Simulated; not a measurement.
Reactions of BFGaH$_{4}$N, SMILES `B[NH][GaH][F]`.

Calculated with an electronic-structure code (gas phase, PBE0-D4/def2-TZVP geometries, no zero-point term in ΔE). CBS: MP2 limit from def2 TZ/QZ plus the TZ coupled-cluster correction, frozen cores. This one scheme is used for every species. Functionals use def2-TZVPP. Elements past krypton have def2 core potentials. For Ga, I, Se outer-core shells are correlated without core-valence functions, which leaves a few kJ/mol of doubt a bond. Scalar relativity is left out up to krypton. Each species was taken in one conformer, which may not be the lowest.

```tsv
reaction	r2SCAN-D4 (kJ/mol)	PBE-D4 (kJ/mol)	CCSD(T)/CBS(def2) (kJ/mol)
`B[NH][GaH][F]` + `CC(C)N` → `CC(C)[NH][GaH][F]` + `BN`	-13	-15	-11
`B[NH][GaH][F]` + `C[SeH]` → `C[Se][GaH][F]` + `BN`	-76	-80	-68
`B[NH][GaH][F]` + H₂Se → `[F][GaH][SeH]` + `BN`	-74	-77	-66
`B[NH][GaH][F]` + HI → `[F][GaH][I]` + `BN`	-98	-98	-90
```

Largest T1 diagnostic: 0.014, for `B[NH][GaH][F]`.

Wall times of runs on species here: PBE0-D4/def2-TZVP vibrational analysis (9 runs), 3.6 s to 2.2 min each. They ran on 2 to 4 threads of various AMD EPYC and Arm Neoverse processors (where recorded). Some shared hosts; development build.
